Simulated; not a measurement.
Rg, configuration [Rn] 5f14 6d10 7s1 (a chosen configuration; the ground configuration is not known). All-electron calculation, scalar-relativistic Kohn-Sham, LDA (Slater exchange, VWN5 correlation), spin-polarised, spherical densities, finite nucleus; open shells are filled with parallel spins first (spin-orbit coupling, left out, can overturn this in heavy ions); Fermi nuclear charge, rms radius 6.05 fm (estimated from 0.836 A^(1/3) + 0.57 fm); hard spherical wall at 1.5 bohr. Program: a radial shooting solver on a logarithmic mesh with Libxc functionals.

Normalised radial functions P(r) = r R(r), r in bohr:

r            6d up
0.0005154   0.0000
0.0006658   0.0000
0.00086     0.0000
0.00112     0.0001
0.001447    0.0002
0.001869    0.0003
0.002414    0.0006
0.003118    0.0011
0.004028    0.0021
0.005245    0.0042
0.006775    0.0079
0.008751    0.0149
0.0113      0.0275
0.0146      0.0496
0.01886     0.0868
0.02437     0.1455
0.03173     0.2329
0.04099     0.3386
0.05294     0.4383
0.06839     0.4751
0.08834     0.3705
0.1141      0.0757
0.1486     -0.3507
0.1919     -0.6308
0.2479     -0.4805
0.3203      0.1382
0.4137      0.7971
0.5344      0.8553
0.6959      0.0516
0.8989     -1.0207
1.161      -1.3333
1.5        0.0000

6d up: eigenvalue 212.50 eV, 3 radial nodes at r = 0.120, 0.305, 0.704 bohr, <r> = 0.942 bohr, 90 % of the charge inside 1.27 bohr.

Time and hardware: the calculation behind this needed 0.39 s on one thread (processor not recorded).
